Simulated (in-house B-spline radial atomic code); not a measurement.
Inner levels of francium as electrons are removed. A shift is the extra binding of the orbital against the neutral atom ([Rn] 7s1). The density at the nucleus is averaged over the nuclear charge. Computed with an all-electron radial atomic-structure program (B-spline basis): Dirac-Hartree-Fock, jj configuration that fills j = l - 1/2 first, finite nuclei.

A number in brackets counts the electrons of a j subshell.

```tsv
ion	configuration	shift of 1s1/2 (eV)	radius of 1s1/2 (bohr)	Σ<r²> (bohr²)	change of density at nucleus (bohr⁻³)
Fr80+	[He] 2s2 2p1/2(2) 2p3/2(1)	9379.86	0.014766	0.019163	-128738
Fr81+	[He] 2s2 2p1/2(2)	9939.25	0.014759	0.015031	-122983
Fr82+	[He] 2s2 2p1/2(1)	10630	0.014746	0.011978	-138560
Fr83+	[He] 2s2	11328.1	0.014733	0.0090029	-154774
Fr84+	[He] 2s1	?	?	?	?
Fr85+	1s2	?	?	?	?
Fr86+	1s1	14238.6	0.014646	0.00029867	-2.13535e+06
```

Task: Fill in the row of Fr84+.

Result: shift of 1s1/2 (eV): 11896.2; radius of 1s1/2 (bohr): 0.014732; Σ<r²> (bohr²): 0.0047713; change of density at nucleus (bohr⁻³): -408011.

Task: Fill in the row of Fr85+.

Result: shift of 1s1/2 (eV): 12468.2; radius of 1s1/2 (bohr): 0.014726; Σ<r²> (bohr²): 0.00060409; change of density at nucleus (bohr⁻³): -665521.

Time and hardware: 8 timed runs behind this needed 0.1 to 1.9 s of wall time each (median 0.16 s), on one thread (processor not recorded).
